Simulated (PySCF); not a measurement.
These 3 structures share the formula C5H10Se. Level of theory: PySCF, PBE0-D3(BJ)/def2-SVP geometry optimisation, gas phase. Energies are electronic, without zero-point or thermal terms, for one conformer each. No frequencies were run at this level. Point groups hold within 0.08 Å.

Question: Rank from lowest to highest electronic energy at this level (kcal/mol).
A. `[CH2:1]=[CH:2][CH2:3][C@@H:4]([CH3:5])[SeH:6]` with C1–C2–C3–C4 -115°, C2–C3–C4–C5 174°, C3–C4–Se6–H 178°
B. `[CH3:1][CH2:2][CH:3]1[CH2:4][Se:5][CH2:6]1` with C1–C2–C3–C4 180°, C2–C3–C4–Se5 145°, C3–C4–Se5–C6 -16°, C4–Se5–C6–C3 16°, C2–C3–C6–Se5 -145°
C. `[CH2:1]=[C:2]([CH3:3])[CH2:4][CH2:5][SeH:6]` with C1–C2–C4–C5 107°, C2–C4–C5–Se6 176°, C4–C5–Se6–H 65°

Answer: B (0.0), C (5.5), A (8.2).

As drawn, the lowest has a four-membered ring, which the highest lacks; the highest has a C=C bond outside aromatic rings, which the lowest lacks.

```
            SMILES       E (Eh)  E rel (kcal/mol)  dipole (D)  point group       A, B, C (MHz)
       CCC1C[Se]C1  -2597.14310               0.0        1.92           C1   7193, 1099, 995.6
     C=C(C)CC[SeH]  -2597.13427               5.5        1.19           C1  6906, 763.1, 716.6
C=CC[C@@H](C)[SeH]  -2597.13009               8.2        1.51           C1   3293, 1321, 994.5
```

How do the relative energies change in single points at PBE0/pcSseg-1 (no added dispersion term) on the same geometries?

| SMILES | PBE0-D3(BJ)/def2-SVP (kcal/mol) | PBE0/pcSseg-1 (kcal/mol) | shift |
| --- | --- | --- | --- |
| CCC1C[Se]C1 | 0.0 | 0.0 | 0.0 |
| C=C(C)CC[SeH] | 5.5 | 3.9 | -1.6 |
| C=CC[C@@H](C)[SeH] | 8.2 | 6.7 | -1.5 |

Each column counts from its own lowest isomer. The order is unchanged; the largest shift is 1.6 kcal/mol.

Wall time of the runs with 16 atoms in the input: PBE0/pcSseg-1 NMR shielding (3 runs), 23 to 29 s each; PBE0-D3(BJ)/def2-SVP geometry optimisation (3 runs), 42 s to 1.8 min each. They ran on one thread (processor not recorded). This isn't a like-for-like benchmark.
